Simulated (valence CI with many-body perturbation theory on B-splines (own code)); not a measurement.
**Level structure of Lv¹¹⁰⁺**

Method: relativistic CI+MBPT: four valence electrons over a frozen Dirac-Fock core [He], a basis of 9 s, 9 p, 8 d, 6 f, 3 g, 1 h functions for each j, with the one-electron correlation potential Σ1 (screened to all orders), the two-electron term Σ2, the three-electron term Σ3, Breit, model QED; selected single and double excitations, second order for the rest, scaled by the run's own slope (own B-spline code, finite nucleus).

The last digits are not significant, and no measured levels were compared; by estimate large intervals hold to a few tenths of a per cent, small ones and those within an open d or f shell to about a per cent. The start configuration was taken from a lighter ion of the sequence.

Levels 1 to 35 of 35, with energies above the lowest level, (2s^2 2p1/2^2) J=0. "Leading %" is the weight of the configuration and term that name the level; weights of strongly mixed levels are sums over their largest components and can fall short, so below about 35 % the name and the second component can differ from the true leading terms, or belong to a minority configuration. In the jj column 3d3/2^4 stands for four electrons in 3d with j = 3/2. Lifetimes count E1, E2, E3, M1 and M2 decay at the calculated energies, and are blank where another channel may lead or the interval is too uncertain; long ones can be off by a factor of two.

```csv
No.,Configuration,Term,J,E (× 10³ cm⁻¹),Leading %,Lifetime,Second component,g,Leading jj
1,2s2.2p2,3P,0,0.00,67,,33 % 2s2.2p2 1S,,2s^2 2p1/2^2 (100 %)
2,2s2.2p2,3P,1,111000,100,79.5 fs,,1.423,2s^2 2p1/2 2p3/2 (100 %)
3,2s2.2p2,1D,2,111050,66,1.81 ps,34 % 2s2.2p2 3P,1.058,2s^2 2p1/2 2p3/2 (100 %)
4,2s.2p3,3P°,2,114940,50,5.07 ps,23 % 2s.2p3 5S°,1.398,2s 2p1/2^2 2p3/2 (100 %)
5,2s.2p3,1P°,1,116370,33,508 as,28 % 2s.2p3 3D°,1.084,2s 2p1/2^2 2p3/2 (100 %)
6,2s2.2p2,3P,2,223400,66,19.1 fs,33 % 2s2.2p2 1D,1.239,2s^2 2p3/2^2 (99 %)
7,2s2.2p2,1S,0,224440,66,18.6 fs,33 % 2s2.2p2 3P,,2s^2 2p3/2^2 (99 %)
8,2s.2p3,5S°,2,225930,52,1.99 fs,44 % 2s.2p3 3D°,1.495,2s 2p1/2 2p3/2^2 (100 %)
9,2s.2p3,3D°,3,226170,100,2.11 fs,,1.220,2s 2p1/2 2p3/2^2 (100 %)
10,2s.2p3,3P°,0,227610,100,660 as,,,2s 2p1/2 2p3/2^2 (100 %)
11,2s.2p3,1D°,2,227850,74,338 as,22 % 2s.2p3 3D°,0.975,2s 2p1/2 2p3/2^2 (100 %)
12,2s.2p3,3P°,1,227900,34,444 as,27 % 2s.2p3 3S°,1.221,2s 2p1/2 2p3/2^2 (100 %)
13,2s.2p3,3P°,1,227910,33,435 as,28 % 2s.2p3 3S°,1.228,2s 2p1/2 2p3/2^2 (100 %)
14,2p4,3P,2,232100,66,346 as,33 % 2p4 1D,1.242,2p1/2^2 2p3/2^2 (99 %)
15,2p4,1S,0,233140,65,335 as,33 % 2p4 3P,,2p1/2^2 2p3/2^2 (99 %)
16,2s2.2p.3s,3P°,0,274860,100,369 as,,,2s^2 2p1/2 3s (100 %)
17,2s2.2p.3s,3P°,1,274860,67,326 as,33 % 2s2.2p.3s 1P°,1.224,2s^2 2p1/2 3s (100 %)
18,2s2.2p.3p,3D,1,275820,74,23.1 fs,22 % 2s2.2p.3p 1P,0.556,2s^2 2p1/2 3p1/2 (100 %)
19,2s2.2p.3p,3P,0,276930,64,7.20 fs,32 % 2s2.2p.3p 1S,,2s^2 2p1/2 3p1/2 (96 %)
20,2s.2p2.3s,5P,1,278580,38,366 as,33 % 2s.2p2.3s 3S,1.901,2s 2p1/2^2 3s (100 %)
21,2s.2p2.3s,3P,0,279430,65,393 as,32 % 2s.2p2.3s 1S,,2s 2p1/2^2 3s (96 %)
22,2s.2p2.3p,3P°,1,279750,33,205 as,19 % 2s.2p2.3p 5D°,1.233,2s 2p1/2^2 3p1/2 (100 %)
23,2s.2p2.3p,3P°,0,279860,55,17.8 fs,38 % 2s.2p2.3p 5D°,,2s 2p1/2^2 3p1/2 (100 %)
24,2s2.2p.3p,3D,2,309040,50,3.50 fs,33 % 2s2.2p.3p 1D,1.096,2s^2 2p1/2 3p3/2 (100 %)
25,2s2.2p.3p,3P,1,309080,50,3.65 fs,30 % 2s2.2p.3p 3S,1.488,2s^2 2p1/2 3p3/2 (100 %)
26,2s2.2p.3d,3F°,2,309960,75,544 as,20 % 2s2.2p.3d 1D°,0.695,2s^2 2p1/2 3d3/2 (100 %)
27,2s2.2p.3d,3D°,1,310160,50,60.0 as,33 % 2s2.2p.3d 1P°,0.821,2s^2 2p1/2 3d3/2 (100 %)
28,2s.2p2.3p,3P°,2,312780,38,3.62 fs,17 % 2s.2p2.3p 5P°,1.435,2s 2p1/2^2 3p3/2 (100 %)
29,2s.2p2.3p,3D°,1,312940,28,708 as,22 % 2s.2p2.3p 1P°,1.148,2s 2p1/2^2 3p3/2 (100 %)
30,2s.2p2.3d,3D,2,313720,30,487 as,16 % 2s.2p2.3d 3F,1.037,2s 2p1/2^2 3d3/2 (100 %)
31,2s.2p2.3d,3D,1,313730,50,565 as,32 % 2s.2p2.3d 5F,0.481,2s 2p1/2^2 3d3/2 (100 %)
32,2s2.2p.3d,3F°,3,316390,45,102 as,33 % 2s2.2p.3d 1F°,1.053,2s^2 2p1/2 3d5/2 (100 %)
33,2s2.2p.3d,3P°,2,316390,48,102 as,36 % 2s2.2p.3d 3D°,1.272,2s^2 2p1/2 3d5/2 (100 %)
34,2s.2p2.3d,3D,3,320010,40,102 as,15 % 2s.2p2.3d 5D,1.279,2s 2p1/2^2 3d5/2 (100 %)
35,2s.2p2.3d,3D,2,320210,27,99.9 as,23 % 2s.2p2.3d 3F,1.043,2s 2p1/2^2 3d5/2 (100 %)
```

Where two levels of one J and parity lie close, their mixing, g and order are uncertain.

The ionisation energy to 2s2.2p 2P°_1/2 of the next ion comes out as 58244 eV. All 35 levels together are meant to be complete up to 326280 × 10³ cm⁻¹.

Run time: the run behind this needed 16 s (wall time) on one thread of Arm Neoverse V1. The host was shared with other jobs.
